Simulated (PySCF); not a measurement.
Choosing a molecule for a target property.

Species are written as SMILES; each is one conformer at its optimised geometry, gas phase, non-relativistic unless stated. Electronic properties by PySCF.

The conformers computed, where there is a choice (atom-mapped SMILES and torsion angles):
- `[CH2:1]=[C:2]([F:3])/[CH:4]=[CH:5]/[SiH2:6][C:7]#[N:8]`: C1–C2–C4–C5 180°, C4–C5–Si6–C7 0°
- `[CH:1]#[C:2][SiH2:3][C@:4]([CH3:5])([F:6])[C:7]#[N:8]`: C2–Si3–C4–C5 -59°
- `[CH3:1][C@@H:2]([F:3])[SiH2:4][C:5]#[C:6][C:7]#[N:8]`: C1–C2–Si4–C5 69°
- `[CH2:1]=[CH:2]/[C:3](=[CH:4]\[C:5]#[N:6])[SiH2:7][F:8]`: C1–C2–C3–C4 180°, C2–C3–Si7–F8 180°
- `[CH2:1]=[C:2]([F:3])/[CH:4]=[CH:5]\[SiH2:6][C:7]#[N:8]`: C1–C2–C4–C5 180°, C4–C5–Si6–C7 179°
- `[CH2:1]=[C:2](/[CH:3]=[CH:4]\[C:5]#[N:6])[SiH2:7][F:8]`: C1–C2–C3–C4 180°, C1–C2–Si7–F8 0°
- `[NH2:1][PH2:2]`: H–N1–P2–H -65°, H–N1–P2–H 27°

Task: Wanted: electronic spatial extent ⟨r²⟩ about the centre of nuclear charge between 1300 bohr² and 1400 bohr² (B3LYP/def2-SVPD) and dipole moment above 4 D (B3LYP/def2-SVPD), at GFN2-xTB geometries. Which candidate meets both?
A. `C=C(F)/C=C\[SiH2]C#N`
B. `C=C(F)/C=C/[SiH2]C#N`
C. `C(#N)/C=C(\C=C)[SiH2]F`
D. `C=C(/C=C\C#N)[SiH2]F`
E. `C[C@@H](F)[SiH2]C#CC#N`
F. `N#C[C@@](C)(F)[SiH2]C#C`
G. `[SiH]Cl` [singlet]

Result: C. Computed values:
| species | electronic spatial extent ⟨r²⟩ about the centre of nuclear charge | dipole moment |
| --- | --- | --- |
| [SiH]Cl [singlet] | 190 bohr² | 1.00 D |
| N#C[C@@](C)(F)[SiH2]C#C | 1167 bohr² | 3.95 D |
| C=C(/C=C\C#N)[SiH2]F | 1225 bohr² | 4.32 D |
| C(#N)/C=C(\C=C)[SiH2]F | 1357 bohr² | 4.15 D |
| C=C(F)/C=C\[SiH2]C#N | 1532 bohr² | 5.26 D |
| C=C(F)/C=C/[SiH2]C#N | 1602 bohr² | 2.32 D |
| C[C@@H](F)[SiH2]C#CC#N | 1813 bohr² | 2.65 D |

Task: Wanted: HOMO energy below -7.55 eV (B3LYP/def2-SVPD) and HOMO–LUMO gap above 7.2 eV (B3LYP/def2-SVPD), at GFN2-xTB geometries. Which candidate meets both?
A. `[SiH]Cl` (ClHSi) [singlet]
B. `NP` (H4NP)
C. `C=C/C(=C\C#N)[SiH2]F` (C5H6FNSi)
D. `C#C[SiH2][C@](C)(F)C#N` (C5H6FNSi)
E. `C=C(F)/C=C/[SiH2]C#N` (C5H6FNSi)
F. `N#C[C@H]1C/C(=C/F)[SiH2]1` (C5H6FNSi)

Result: D. Computed values:
```csv
species,HOMO energy,HOMO–LUMO gap
C#C[SiH2][C@](C)(F)C#N (C5H6FNSi),-8.35 eV,7.33 eV
N#C[C@H]1C/C(=C/F)[SiH2]1 (C5H6FNSi),-7.61 eV,6.38 eV
C=C/C(=C\C#N)[SiH2]F (C5H6FNSi),-7.49 eV,4.80 eV
C=C(F)/C=C/[SiH2]C#N (C5H6FNSi),-7.29 eV,5.23 eV
NP (H4NP),-7.18 eV,7.06 eV
[SiH]Cl (ClHSi) [singlet],-6.76 eV,3.60 eV
```

Task: Wanted: smallest rotational constant above 0.6 GHz (GFN2-xTB) and lowest singlet excitation above 5.7 eV (TDDFT B3LYP/def2-SVPD), at GFN2-xTB geometries. Which candidate meets both?
A. `[SiH]Cl` [singlet]
B. `C=C(F)/C=C/[SiH2]C#N`
C. `C[C@@H](F)[SiH2]C#CC#N`
D. `C#C[SiH2][C@](C)(F)C#N`

Result: D. Computed values:
```
               species  smallest rotational constant  lowest singlet excitation
C[C@@H](F)[SiH2]C#CC#N                     0.572 GHz                    4.86 eV
  C=C(F)/C=C/[SiH2]C#N                     0.650 GHz                    5.33 eV
C#C[SiH2][C@](C)(F)C#N                     1.083 GHz                    6.02 eV
     [SiH]Cl [singlet]                     7.210 GHz                    2.64 eV
```

Task: Wanted: static isotropic polarisability below 70 au (B3LYP/def2-SVPD) and lowest triplet excitation (Tamm–Dancoff) above 5.1 eV (TDA B3LYP/def2-SVPD), at GFN2-xTB geometries. Which candidate meets both?
A. `NP` (H4NP)
B. `C=C(F)/C=C/[SiH2]C#N` (C5H6FNSi)
C. `[SiH]Cl` (ClHSi) [singlet]
D. `C#C[SiH2][C@](C)(F)C#N` (C5H6FNSi)
E. `C=C/C(=C\C#N)[SiH2]F` (C5H6FNSi)

Result: A. Computed values:
```csv
species,static isotropic polarisability,lowest triplet excitation (Tamm–Dancoff)
NP (H4NP),36.6 au,5.23 eV
[SiH]Cl (ClHSi) [singlet],45.5 au,1.48 eV
C#C[SiH2][C@](C)(F)C#N (C5H6FNSi),86.6 au,5.01 eV
C=C/C(=C\C#N)[SiH2]F (C5H6FNSi),94.8 au,2.78 eV
C=C(F)/C=C/[SiH2]C#N (C5H6FNSi),96.6 au,3.09 eV
```

Run times: 9 timed runs behind this (TDDFT B3LYP/def2-SVPD; inputs of 3 to 14 atoms) needed 1.1 to 81 s of wall time each (median 60 s), on one thread of Arm Neoverse N1 (where recorded). Some hosts were shared with other jobs.
